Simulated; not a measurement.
V2+, configuration [Ar] 3d3.

All-electron calculation, Dirac Kohn-Sham, PBE, spin-unpolarised, spherical densities, point nucleus; open shells fill j = l - 1/2 first. Program: a radial shooting solver on a logarithmic mesh with Libxc functionals.

Energy parts (eV):
total: -25802.158
kinetic: 26080.177
electron-nucleus: -61110.043
Hartree: 10446.659
exchange-correlation: -1218.951

Orbitals (lengths in bohr, moments of r in powers of bohr):
orbital  occ.  eigenvalue (eV)      <r>  <1/r>
1s1/2       2        -5380.485  0.06644  22.84
2s1/2       2        -618.8685   0.3080  4.813
2p1/2       2        -524.1667   0.2721  4.749
2p3/2       4        -517.0647   0.2749  4.683
3s1/2       2         -86.7321   0.9488  1.486
3p1/2       2         -61.1001    1.010  1.361
3p3/2       4         -60.2696    1.018  1.347
3d3/2       3         -21.3358    1.320  1.006
3d5/2       0         -21.2649    1.323  1.003

The highest occupied level is 3d3/2 at -21.336 eV. Summed over all electrons, <r^2> = 16.85 bohr^2, which gives a Langevin (diamagnetic) susceptibility term of -13.3 x 10^-6 cm^3/mol. The density falls to 0.001 e/bohr^3 at r = 3.16 bohr.

Cost: the calculation behind this needed 0.1 s (wall time) on one thread (processor not recorded).
